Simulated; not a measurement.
Input:

Input:
```yaml
crystal:
  periodic: [false, false, false]
  atoms:
    - {symbol: Pb, position_ang: [-0.00000000, -0.00000000, -1.35978022]}
    - {symbol: Pb, position_ang: [0.00000000, 0.00000000, 1.32142475]}
    - {symbol: H, position_ang: [0.00000000, 0.00000000, 3.14514853]}
basis:
  gaussian:
    orbitals: def2-TZVPD
hamiltonian:
  xc: {name: BHLYP}
total_charge: -1
output: {forces: true}
```

Which total energy does the run end on?

-386.13332 Eh (BHLYP/def2-TZVPD). The basis has 121 functions.

It need not be the lowest isomer of its formula. Whether it binds its extra electron was not tested at this geometry.
